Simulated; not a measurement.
Starting geometry of a relaxation: Ge(CH3)(OH)3, start shape: tetrahedral.

```xyz
11

Ge    -0.1189     0.0000    -0.3921
C     -0.1189     0.0000     1.6243
H     -1.1464     0.0000     1.9881
H      0.3948    -0.8898     1.9881
H      0.3948     0.8898     1.9881
O      1.6852     0.0000    -1.0300
H      2.3647     0.0000    -0.3378
O     -1.0210     1.5624    -1.0300
H     -0.7066     1.8971    -1.8844
O     -1.0210    -1.5624    -1.0300
H     -0.7066    -1.8971    -1.8844
```
Charge 0, spin multiplicity 1.

Method: PBE0/def2-TZVP, restricted.

After 10 energy evaluations the energy has fallen by 19.6 kcal/mol and the intended bonds are there, in a shape that is tetrahedral. The end point (Cs): saddle of order 2, 203i, 91i cm⁻¹. The lowest imaginary mode moves mainly H7. The symmetry of the start probably held the run here.
Displaced along the imaginary mode, the structure relaxes by a further 1.62 kcal/mol and now the bonds are those of the previous point, in a shape that is tetrahedral (now against before: another conformation, C–Ge–O–H torsions 129° against 0/154°). The end point (C3): minimum.

Final distances Ge1–C2 1.922 Å, Ge1–O6 1.774 Å, Ge1–O8 1.774 Å, Ge1–O10 1.774 Å; angles at Ge1 107, 107, 107, 111, 111, 111°.

Bonds are judged by distance (1.2 times the sum of covalent radii, 1.32 for bridging hydrogen, 1.5 where pieces are held stiffly; atoms across a flat four-ring of two O, N, S or halogen bridges, and doubly bridged s-block atoms, are not joined).
